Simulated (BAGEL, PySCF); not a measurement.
Worked example: vertical energy of the triplet above the singlet of NBrO (nitrosyl bromide)

The species is NBrO (3 atoms), meant as a singlet with charge 0. SMILES: `O=NBr`. The coordinates come from a GFN2-xTB relaxation.

```tsv
atom	x (Å)	y (Å)	z (Å)
O	0.9407	-0.6385	0.4488
N	-0.0748	-0.5821	-0.1035
Br	-0.8660	1.2206	-0.3453
```

Both states at this one shape; open shells run unrestricted unless said. 1 Eh = 27.2114 eV.

| level | program | singlet NBrO (Eh) | triplet NBrO (Eh) |
| --- | --- | --- | --- |
| HF/STO-3G (density fitting with qzvpp-jkfit) | BAGEL | -2672.158825 | -2672.144523 |
| HF/6-31G* (density fitting with qzvpp-jkfit, spherical functions), open shells restricted | BAGEL | -2701.299373 | -2701.259112 |
| PBE0/STO-6G | PySCF | -2690.065533 | -2690.011020 |
| B2PLYP/def2-TZVP, 11 core orbitals frozen | PySCF | -2703.638730 | -2703.575494 |

**Question.** Work out the vertical gap, second state less first, at each level.

**Answer.** 
1. HF/STO-3G (density fitting with qzvpp-jkfit): -2672.144523 − (-2672.158825) = 0.014302 Eh = 0.39 eV.
2. HF/6-31G* (density fitting with qzvpp-jkfit, spherical functions), open shells restricted: -2701.259112 − (-2701.299373) = 0.040261 Eh = 1.10 eV.
3. PBE0/STO-6G: -2690.011020 − (-2690.065533) = 0.054513 Eh = 1.48 eV.
4. B2PLYP/def2-TZVP: -2703.575494 − (-2703.638730) = 0.063236 Eh = 1.72 eV.

No measured value is set beside it here; the levels span 0.39 to 1.72 eV. Hartree–Fock favours the state with fewer electron pairs, since it lacks pair correlation. Spin-orbit coupling is left out. Minimal sets are far from the basis-set limit. All-electron rows are non-relativistic unless named.

Wall times with 3 atoms in the input: BAGEL (4 runs), 0.66 to 2.1 s each; PySCF (4 runs), 4.2 to 46 s each. They ran on one thread of various AMD EPYC and Arm Neoverse processors. The times give a sense of scale, and aren't a controlled comparison. The hosts were shared, so the times are rough.
